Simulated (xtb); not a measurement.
Cl2Fe (SMILES [Cl][Fe][Cl]), quintet, geometry from GFN2-xTB (such geometries of metal compounds can be far from the true shape). Base run: xtb with GFN1-xTB.

Input for xtb:
```
$ xtb mol.xyz --gfn 1 --chrg 0 --uhf 4 --json

# file mol.xyz
3

Fe    -0.40815377     0.20857746    -0.36293014
Cl     1.54992816     0.14750098    -0.93808064
Cl    -0.92569298    -0.46650180     1.49315026
```

The base run was repeated with changes; each row names its change, and settings that it needs were set with it.

```csv
change,ΔE vs base (kcal/mol),SCF cycles,dipole (D)
base,0.000,20,1.95
charge = 1; multiplicity = 4,340.2,35,-
charge = 0; multiplicity = 7,128.5,19,2.02
charge = 0; multiplicity = 9,337.0,20,2.88
charge = 0; multiplicity = 3,-18.57,22,2.27
charge = 1; multiplicity = 2,326.8,47,-
charge = 2; multiplicity = 5,872.7,32,-
charge = -1; multiplicity = 2,-210.7,13,-
```

All states are at the same geometry, so the differences are vertical. In GFN-xTB differences between charges lack an empirical shift and aren't ionisation energies, and spin states lack spin polarisation.
